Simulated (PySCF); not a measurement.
# Electric field gradients and quadrupole coupling constants

Species: cis-Ru(SiH3)2(CO)4, C₄H₆O₄RuSi₂ (singlet state).
Geometry (PBE0-D3(BJ)/def2-SVP, Å), atoms numbered from 1 in this order:
```
atom  x, y, z in Å
Ru1   -0.527    0.003   -0.531
Si2   -0.399   -0.013    1.969
H3     0.160   -1.301    2.490
H4    -1.745    0.164    2.602
H5     0.477    1.083    2.493
C6    -0.347    0.014   -2.465
O7    -0.220    0.022   -3.596
Si8    1.971    0.006   -0.360
H9     2.486    1.256    0.281
H10    2.626   -0.097   -1.704
H11    2.476   -1.142    0.459
C12   -2.463    0.001   -0.380
O13   -3.596   -0.001   -0.266
C14   -0.314    1.905   -0.301
O15   -0.162    3.021   -0.133
C16   -0.307   -1.902   -0.325
O17   -0.144   -3.019   -0.174
```

Field gradients from the PBE0/pcSseg-1 (def2-TZVP on Ru) density (PySCF, non-relativistic but for the core potentials past Kr), principal values in atomic units, ordered |Vxx| ≤ |Vyy| ≤ |Vzz|:

```json
{"atom": "O7", "Vxx": "0.0650", "Vyy": "0.2252", "Vzz": "-0.2902"}
{"atom": "O13", "Vxx": "0.0644", "Vyy": "0.2251", "Vzz": "-0.2895"}
{"atom": "O15", "Vxx": "0.1101", "Vyy": "0.1347", "Vzz": "-0.2448"}
{"atom": "O17", "Vxx": "0.1099", "Vyy": "0.1354", "Vzz": "-0.2453"}
```

Question: Find the asymmetry η = (Vxx − Vyy)/Vzz and the couplings χ = eQV/h (234.96 MHz × Q in barn × V in au), with Q(17O) = −0.0256 b.

Answer: 
```tsv
atom	environment	nucleus	η	χzz (MHz)	χxx (MHz)	χyy (MHz)
O7	oxygen bonded to C	17O	0.55	1.745	-0.391	-1.354
O13	oxygen bonded to C	17O	0.55	1.741	-0.387	-1.354
O15	oxygen bonded to C	17O	0.10	1.472	-0.662	-0.810
O17	oxygen bonded to C	17O	0.10	1.476	-0.661	-0.814
```

Question: What is Vzz at O13 in SI units (1 au = 9.71736 × 10²¹ V/m²)?

Answer: -0.2895 au = -2.813 × 10²¹ V/m².

Question: And the gradient at the other heavy atoms, for which no coupling is worked out here?

Answer: 
| atom | environment | Vzz (au) | η |
| --- | --- | --- | --- |
| Si2 | silicon bonded to Ru and 3 H | 0.212 | 0.11 |
| C6 | carbon bonded to O and Ru | -0.761 | 0.05 |
| Si8 | silicon bonded to Ru and 3 H | 0.212 | 0.12 |
| C12 | carbon bonded to O and Ru | -0.761 | 0.05 |
| C14 | carbon bonded to O and Ru | -0.751 | 0.01 |
| C16 | carbon bonded to O and Ru | -0.752 | 0.01 |

Question: What couplings would deuterons (Q(2H) = 0.00286 b) have in place of the hydrogens, at this geometry?

Answer: 
```json
{"atom": "H3", "bonded to": "Si2", "bond length (Å)": "1.497", "Vzz (au)": "0.1399", "η": "0.02", "χzz (kHz)": "94"}
{"atom": "H4", "bonded to": "Si2", "bond length (Å)": "1.498", "Vzz (au)": "0.1398", "η": "0.01", "χzz (kHz)": "94"}
{"atom": "H5", "bonded to": "Si2", "bond length (Å)": "1.498", "Vzz (au)": "0.1393", "η": "0.01", "χzz (kHz)": "94"}
{"atom": "H9", "bonded to": "Si8", "bond length (Å)": "1.497", "Vzz (au)": "0.1400", "η": "0.01", "χzz (kHz)": "94"}
{"atom": "H10", "bonded to": "Si8", "bond length (Å)": "1.499", "Vzz (au)": "0.1395", "η": "0.01", "χzz (kHz)": "94"}
{"atom": "H11", "bonded to": "Si8", "bond length (Å)": "1.498", "Vzz (au)": "0.1393", "η": "0.01", "χzz (kHz)": "94"}
```

Isolated species at its PBE0-D3(BJ)/def2-SVP geometry, gas phase. Atoms past krypton carry effective core potentials; spin–orbit coupling is left out. The basis is small and wasn't made for field gradients, so the couplings can be 20 % off.

Cost: the PBE0/pcSseg-1 Ru:def2-TZVP NMR shielding run behind this (17 atoms in its input) took 1.8 min of wall time on one thread of Arm Neoverse V2, with a peak memory of 1.5 GiB. The host was shared with other jobs, which can slow a run.
